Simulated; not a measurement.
Consider the substitution at a C–C bond: `CC(C)(C)C[Si](C)(F)F` + `CC(C)(C)O[Si]O` → `CC(C)(C)O[Si]OC(C)(C)C` + `C[Si](C)(F)F`.

Calculated with an electronic-structure code (gas phase, PBE0-D4/def2-TZVP geometries, no zero-point term in ΔE). CCSD(T)/CBS adds triple-zeta CCSD(T) − MP2 to the extrapolated MP2 energy (def2 sets, frozen cores). One conformer a species, not always the lowest.

`CC(C)(C)C[Si](C)(F)F`:

Cartesian coordinates in Å:
```
C -0.495 -2.319 0.405
C -0.252 -0.835 0.674
C 0.920 -0.693 1.642
C -1.509 -0.233 1.298
C 0.068 -0.150 -0.668
Si 0.413 1.669 -0.779
C 0.783 2.230 -2.499
F -0.825 2.519 -0.232
F 1.645 2.076 0.154
H 0.388 -2.788 -0.039
H -1.334 -2.463 -0.281
H -0.725 -2.849 1.334
H 1.109 0.351 1.900
H 1.838 -1.102 1.211
H 0.714 -1.236 2.567
H -2.360 -0.304 0.616
H -1.373 0.820 1.552
H -1.769 -0.769 2.215
H -0.759 -0.332 -1.369
H 0.939 -0.642 -1.123
H 1.663 1.719 -2.897
H -0.058 2.029 -3.166
H 0.979 3.305 -2.514
```

`CC(C)(C)O[Si]O`:

```xyz
17

C    -1.043   -0.286   -1.205
C    -0.113   -0.263    0.000
C    -0.898   -0.497    1.281
C     0.983   -1.306   -0.155
O     0.537    1.001    0.139
Si    0.454    2.392   -0.752
O     1.511    3.313    0.113
H    -1.524   -1.263   -1.285
H    -1.825    0.473   -1.114
H    -0.494   -0.100   -2.131
H    -0.233   -0.449    2.145
H    -1.379   -1.478    1.266
H    -1.671    0.265    1.398
H     1.665   -1.265    0.696
H     0.556   -2.310   -0.212
H     1.557   -1.122   -1.066
H     1.917    2.894    0.880
```

`CC(C)(C)O[Si]OC(C)(C)C`:

Cartesian coordinates in Å:
```
C -1.157 0.053 2.166
C -2.001 0.647 1.048
C -3.211 1.366 1.619
C -2.432 -0.426 0.060
O -1.239 1.647 0.359
Si 0.135 1.779 -0.510
O 0.716 0.228 -0.493
C 1.894 -0.346 -1.057
C 1.454 -1.603 -1.791
C 2.820 -0.697 0.097
C 2.583 0.613 -2.018
H -1.745 -0.665 2.743
H -0.820 0.842 2.843
H -0.284 -0.457 1.758
H -3.852 0.670 2.165
H -3.795 1.820 0.815
H -2.895 2.157 2.301
H -3.067 -1.164 0.557
H -3.003 0.022 -0.756
H -1.563 -0.936 -0.356
H 2.315 -2.124 -2.217
H 0.768 -1.350 -2.601
H 0.943 -2.281 -1.105
H 3.117 0.206 0.635
H 2.314 -1.364 0.798
H 3.722 -1.195 -0.266
H 2.906 1.523 -1.509
H 1.913 0.899 -2.833
H 3.464 0.134 -2.453
```

`C[Si](C)(F)F`:

Cartesian coordinates in Å:
```
C 1.223 0.568 0.856
Si 0.282 -0.123 -0.572
C -1.510 -0.442 -0.273
F 0.424 0.876 -1.809
F 0.975 -1.485 -1.031
H 1.189 -0.113 1.710
H 0.806 1.528 1.169
H 2.270 0.723 0.586
H -1.647 -1.161 0.538
H -1.982 -0.848 -1.171
H -2.030 0.480 -0.002
```

```json
{"species": "`CC(C)(C)C[Si](C)(F)F`", "CCSD(T)/CBS(def2) energy (Eh)": "-725.60221"}
{"species": "`CC(C)(C)O[Si]O`", "CCSD(T)/CBS(def2) energy (Eh)": "-597.73406"}
{"species": "`CC(C)(C)O[Si]OC(C)(C)C`", "CCSD(T)/CBS(def2) energy (Eh)": "-754.77200"}
{"species": "`C[Si](C)(F)F`", "CCSD(T)/CBS(def2) energy (Eh)": "-568.55831"}
```

Question: Work out ΔE.

Answer: ΔE = (-754.77200) + (-568.55831) − (-725.60221) − (-597.73406) = 0.00596 Eh = +15.6 kJ/mol.

Largest T1 diagnostic among the species: 0.013.

From BLYP to BHLYP (50 % exact exchange), in def2-TZVPP and without D4, ΔE moves by +3.0 kJ/mol. Leaving LDA and LC-ωPBE aside and taking each functional with its dispersion term where it has one, the values, not all of them listed here, spread over 13.9 kJ/mol, from BLYP-D4 to PBE-QIDH. At CCSD(T), def2-SVP lies −6.5 kJ/mol from the extrapolated value and def2-TZVPP −1.4 kJ/mol.

Wall times of runs on species here (11 to 29 atoms): CCSD(T)/def2-SVP single point (4 runs), 4.8 to 16 s each on 2 to 6 threads, plus one NVIDIA H100 GPU for 3 of the runs; BLYP-D4/def2-TZVPP single point (4 runs), 1.6 to 14 s each on 2 to 6 threads, plus one NVIDIA H100 GPU for 3 of the runs; PBE0-D4/def2-TZVPP single point (4 runs), 2.6 to 13 s each on 2 to 6 threads, plus one NVIDIA H100 GPU for 3 of the runs; PBE0-D4/def2-TZVP relaxation (4 runs), 18 to 43 s each on 2 to 6 threads, plus one NVIDIA H100 GPU for 3 of the runs; CCSD(T)/def2-TZVPP single point (4 runs), 19 s to 7.5 min each on 2 to 6 threads, plus one NVIDIA H100 GPU for 3 of the runs; PBE0-D4/def2-TZVP vibrational analysis, 2 min on 4 threads. They ran on AMD EPYC 7R13 or Arm Neoverse V2 (where recorded). Some hosts and some GPUs were shared with other jobs. The program was a development build.
